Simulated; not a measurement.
Coupled-cluster diagnostics for (EtBe-mu-OH)2 (C₄H₁₂Be₂O₂).

Geometry of the singlet (PBE-D4/def2-SVP):

Cartesian coordinates in Å:
```
Be 0.7842 -0.2586 -0.8111
Be -0.6884 0.2835 0.8859
C 1.8684 -0.6389 -2.0723
C 2.1646 0.4952 -3.0715
C -1.7806 0.6614 2.1410
C -2.3044 -0.5318 2.9615
O 0.0454 -1.0597 0.3755
O 0.0574 1.0866 -0.2953
H 2.8269 -0.9963 -1.6224
H 1.4912 -1.5335 -2.6243
H 2.8833 0.2066 -3.8706
H 1.2432 0.8426 -3.5885
H 2.5979 1.3876 -2.5682
H 0.0281 -1.9812 0.6649
H -1.2969 1.3992 2.8265
H -2.6437 1.2288 1.7165
H -2.8471 -1.2648 2.3254
H -1.4775 -1.0920 3.4507
H -3.0074 -0.2392 3.7730
H 0.0554 2.0045 -0.5966
```

Correlated methods freeze 6 core orbitals.

Problem. Estimate the CCSD(T) correlation energy, the shares of MP2 and (T), T1 and the reference's ⟨S²⟩ for: charge 0, singlet, own geometry in def2-SVP; and the rough time on 4 threads of Arm Neoverse V1 on a shared host.

Solution. 
```csv
state,basis,correlation (eV),MP2 share (%),(T) share (%),T1,⟨S²⟩ (pure),wall time
"charge 0, singlet, own geometry",def2-SVP,-30.848,90.9,2.4,0.009,0.00 (0.00),79 s
```
Customary marks for T1 are 0.02 (closed shells), 0.045 (open shells) and about 0.05 (3d metals). T1 stays under 0.02 throughout.
